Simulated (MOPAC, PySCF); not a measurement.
C6H18InN3, SMILES `C[N](C)[In]([N](C)C)[N](C)C`, neutral singlet in the gas phase. 

Cartesian coordinates (Å):
SMILES: C[N](C)[In]([N](C)C)[N](C)C
```xyz
28

C     -1.3275     2.6901     0.6329
N     -0.0890     2.0270     0.2990
C      0.9304     2.9258    -0.1886
In     0.0000     0.0006    -0.0013
N      1.8102    -0.9578     0.0971
C      2.0573    -2.2117    -0.5749
C      3.0173    -0.2611     0.4745
N     -1.7288    -1.1019     0.0281
C     -2.9664    -0.6131    -0.5324
C     -1.7117    -2.5326     0.2223
H     -1.8033     3.2001    -0.2347
H     -2.0619     1.9793     1.0431
H     -1.1658     3.4718     1.4052
H      1.8635     2.3871    -0.4166
H      1.1766     3.7033     0.5655
H      0.6292     3.4689    -1.1123
H      1.1151    -2.7208    -0.8320
H      2.6400    -2.9054     0.0678
H      2.6373    -2.0958    -1.5178
H      2.7875     0.6655     1.0235
H      3.6584     0.0138    -0.3931
H      3.6465    -0.8868     1.1426
H     -3.8298    -0.8579     0.1223
H     -3.1965    -1.0482    -1.5307
H     -2.9480     0.4818    -0.6501
H     -1.8317    -3.1082    -0.7230
H     -0.7710    -2.8596     0.6923
H     -2.5379    -2.8541     0.8913
```
Charge 0, multiplicity 1.

All levels are single points at this geometry (B3LYP-D3(BJ)/def2-SVP); Pople sets use spherical d functions. Orbital energies aren't observables, and empty levels follow the basis.

PBE/6-31G* (LANL2DZ on In) in PySCF gives dipole (D) = 0.58.

**Question.** Estimate the dipole (D) from each of these levels: B3LYP-D3(BJ)/def2-TZVP in PySCF; M06-2X/def2-TZVP in PySCF; B3LYP/6-311+G** (LANL2DZ on In) in PySCF; B3LYP/6-31G* (LANL2DZ on In) in PySCF; B3LYP/LANL2DZ in PySCF; BP86/6-31G* (LANL2DZ on In) in PySCF; SVWN5/6-31G* (LANL2DZ on In) in PySCF; HF/6-31G* (LANL2DZ on In) in PySCF; AM1 in MOPAC; PM3 in MOPAC; PM6 in MOPAC; PM7 in MOPAC.

**Answer.** 
| level | dipole (D) |
|---|---|
| B3LYP-D3(BJ)/def2-TZVP in PySCF | 0.64 |
| M06-2X/def2-TZVP in PySCF | 0.81 |
| B3LYP/6-311+G** (LANL2DZ on In) in PySCF | 0.78 |
| B3LYP/6-31G* (LANL2DZ on In) in PySCF | 0.73 |
| B3LYP/LANL2DZ in PySCF | 1.09 |
| BP86/6-31G* (LANL2DZ on In) in PySCF | 0.58 |
| SVWN5/6-31G* (LANL2DZ on In) in PySCF | 0.62 |
| HF/6-31G* (LANL2DZ on In) in PySCF | 1.12 |
| AM1 in MOPAC | 0.71 |
| PM3 in MOPAC | 0.48 |
| PM6 in MOPAC | 1.57 |
| PM7 in MOPAC | 1.40 |
